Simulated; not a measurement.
Spin polarisation of the 6d2 shell in Rf. Start: [Rn] 5f14 6d(up 1, down 1) 7s2; electrons of 6d are moved from spin down to spin up, other shells keep equal spins. Method: scalar-relativistic Kohn-Sham, PBEsol, spin-polarised, spherical densities, finite nucleus; Fermi nuclear charge, rms radius of each element as measured or else 0.836 A^(1/3) + 0.57 fm; computed with a radial shooting solver on a logarithmic mesh with Libxc functionals.

moment (Bohr magnetons)  E - E(0) (eV)  e(6d up) (eV)  e(6d down) (eV)  7s down minus up (eV)
0                                0.000         -2.174           -2.174                  0.000
0.5                             -0.031         -2.288           -2.044                  0.243
1                               -0.122         -2.387           -1.898                  0.488
1.5                             -0.275         -2.470           -1.735                  0.735
2                               -0.490         -2.537           -1.554                  0.985

At moment 2 the spin-polarisation energy is -0.490 eV and the 6d exchange splitting 0.983 eV, that is 0.492 eV per Bohr magneton; E = -I m^2/4 would give I = 0.490 eV.

Run times: 5 timed runs behind this took 0.41 to 0.44 s of wall time each (median 0.42 s), on one thread (processor not recorded).
